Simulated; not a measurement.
All-electron atom: neutral francium in [Rn] 7s1. All-electron calculation, scalar-relativistic Kohn-Sham, Slater X-alpha with alpha = 0.712, spin-unpolarised, spherical densities, finite nucleus; Fermi nuclear charge, rms radius 5.6951 fm. Program: a radial shooting solver on a logarithmic mesh with Libxc functionals.

Normalised radial functions P(r) = r R(r), r in bohr:

r,6p,7s
0.002163,0.0049,0.0217
0.003003,0.0083,0.0254
0.004168,0.0140,0.0284
0.005787,0.0230,0.0297
0.008033,0.0370,0.0276
0.01124,0.0580,0.0197
0.0156,0.0847,0.0049
0.02166,0.1130,-0.0161
0.03007,0.1297,-0.0371
0.04174,0.1114,-0.0447
0.05795,0.0350,-0.0238
0.08109,-0.0923,0.0260
0.1126,-0.1787,0.0630
0.1563,-0.1024,0.0317
0.2169,0.1299,-0.0566
0.3011,0.2540,-0.0822
0.418,0.0250,0.0279
0.585,-0.3389,0.1303
0.812,-0.2995,0.0340
1.127,0.2019,-0.1623
1.565,0.6787,-0.1920
2.172,0.7455,0.0232
3.04,0.4795,0.3157
4.22,0.1973,0.4655
5.858,0.0496,0.4237
8.132,0.0067,0.2602
11.29,0.0004,0.1015
15.67,0.0000,0.0227

6p: eigenvalue -11.702 eV, 4 radial nodes at r = 0.0640, 0.183, 0.427, 1.01 bohr, <r> = 2.26 bohr, 90 % of the charge inside 3.32 bohr. 7s: eigenvalue -1.809 eV, 6 radial nodes at r = 0.0170, 0.0690, 0.177, 0.392, 0.859, 2.12 bohr, <r> = 5.57 bohr, 90 % of the charge inside 8.36 bohr.

Run time: the run behind this took 0.2 s of wall time on one thread (processor not recorded).
